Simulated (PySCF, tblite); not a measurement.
Isomers of C4H3F2O2 (doublet state). Method: GFN2-xTB as coded in tblite; computed harmonic values from a numerical Hessian at the method's own geometry, unscaled. This tight-binding method is rough: wavenumbers can miss measured ones by several per cent, in bad cases by 10 to 20. One conformer each. Open shells enter through the occupations alone, without spin polarisation, and single modes of such species can be off by tens of per cent.

Electronic energies: B3LYP/pcH-1 single points on the GFN2-xTB geometries (PySCF, gas phase).

```csv
SMILES,"electronic energy, lowest = 0 (kcal/mol)"
OC1=C(F)[CH][C@@H](F)O1,13.0
O=C1[CH][C@@H](F)O[C@@H]1F,9.0
OC1=C(F)C[C](F)O1,30.6
O=C1C[C@@H](F)O[C]1F,0.0
O=C1C[C](F)O[C@H]1F,13.5
```

Task: How do GFN2-xTB zero-point energies change the relative energies?

Result: 
| SMILES | ZPE (kcal/mol) | of it from modes above 1550 cm⁻¹ | electronic (kcal/mol) | with ZPE, lowest = 0 (kcal/mol) | lowest mode (cm⁻¹) | rings |
| --- | --- | --- | --- | --- | --- | --- |
| O=C1C[C@@H](F)O[C]1F | 41.8 | 15.2 | 0.0 | 0.0 | 72 | 1 |
| O=C1[CH][C@@H](F)O[C@@H]1F | 40.4 | 15.1 | 9.0 | 7.5 | 53 | 1 |
| OC1=C(F)[CH][C@@H](F)O1 | 40.9 | 16.0 | 13.0 | 12.1 | 118 | 1 |
| O=C1C[C](F)O[C@H]1F | 41.0 | 15.3 | 13.5 | 12.7 | 71 | 1 |
| OC1=C(F)C[C](F)O1 | 40.9 | 15.7 | 30.6 | 29.7 | 126 | 1 |

The zero-point energies span 1.4 kcal/mol, from `O=C1[CH][C@@H](F)O[C@@H]1F` to `O=C1C[C@@H](F)O[C]1F`. The order is unchanged.

Task: And how do the electronic energies of GFN2-xTB itself compare?

Result: `O=C1C[C@@H](F)O[C]1F` 0.0; `O=C1[CH][C@@H](F)O[C@@H]1F` 15.1; `OC1=C(F)[CH][C@@H](F)O1` 2.4; `O=C1C[C](F)O[C@H]1F` 16.7; `OC1=C(F)C[C](F)O1` 15.7 kcal/mol, lowest = 0. Against the energies above, taken from the same isomer `O=C1C[C@@H](F)O[C]1F`, the largest difference is 14.9 kcal/mol.

Task: What do entropy and thermal enthalpy add at 298.15 K and 1 bar (rigid rotor, harmonic oscillator, one conformer each)?

Result: 
```tsv
SMILES	point group	symmetry number	S (cal/(mol K))	H − H(0) (kcal/mol)	ZPE + H − H(0) − TS (kcal/mol)
O=C1C[C@@H](F)O[C]1F	C1	1	84.6	4.90	21.5
O=C1[CH][C@@H](F)O[C@@H]1F	C1	1	85.8	5.00	19.8
OC1=C(F)[CH][C@@H](F)O1	C1	1	84.5	5.05	20.8
O=C1C[C](F)O[C@H]1F	C1	1	85.7	4.99	20.5
OC1=C(F)C[C](F)O1	C1	1	84.7	5.08	20.8
```

S holds R ln(2S + 1) for the spin.

Wall-clock times with 11 atoms in the input: PySCF (5 runs), 29 to 45 s each. They ran on one thread of various Arm Neoverse and Intel Xeon processors. The times give a sense of scale. The hosts were shared, so the times are rough.
